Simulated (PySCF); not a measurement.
# Electron correlation in Cf⁺ (californium, charge +1)

[Rn] 5f9 7s2, one real determinant (an excited configuration). Calculation: PySCF 2.14, in cc-pVDZ-X2C; the spin-free X2C one-electron Hamiltonian (Gaussian nucleus). Frozen: [Kr] 4d10 4f14; 37 electrons correlated.

MP2 pair energies summed by pair of shells (mhartree):

| pair | energy | share (%) |
| --- | --- | --- |
| 5f-6p | -212.93 | 20.2 |
| 5f-5f | -175.85 | 16.7 |
| 5d-5f | -167.36 | 15.9 |
| 6p-6p | -97.48 | 9.3 |
| 5d-5d | -78.57 | 7.5 |
| 5d-6p | -75.61 | 7.2 |
| 6p-7s | -38.29 | 3.6 |
| 5f-6s | -33.85 | 3.2 |
| 5p-5d | -26.63 | 2.5 |
| 5f-7s | -26.19 | 2.5 |
| 5d-6s | -23.51 | 2.2 |
| 6s-6p | -23.18 | 2.2 |
| 7s-7s | -18.12 | 1.7 |
| 5p-5f | -17.35 | 1.6 |
| 5p-5p | -6.55 | 0.6 |
| 5p-6p | -6.19 | 0.6 |
| 5d-7s | -5.25 | 0.5 |
| 5s-5d | -4.02 | 0.4 |
| 6s-6s | -3.82 | 0.4 |
| 5p-6s | -3.53 | 0.3 |
| 5s-5f | -2.46 | 0.2 |
| 5s-5p | -2.40 | 0.2 |
| 6s-7s | -1.66 | 0.2 |
| 5s-6p | -0.53 | 0.1 |
| 5s-5s | -0.44 | 0.0 |
| 5p-7s | -0.31 | 0.0 |
| 5s-6s | -0.17 | 0.0 |
| 5s-7s | -0.01 | 0.0 |

Total MP2 correlation energy: -1052.3 mhartree.

Same-spin part -415.26 and opposite-spin part -637.00 mhartree; SCS-MP2 scales them by 1/3 and 6/5 to -902.82 mhartree.

The reference is one real determinant that mixes LS terms of this configuration.

This basis was not built for core-valence correlation, so the inner-shell part is incomplete.
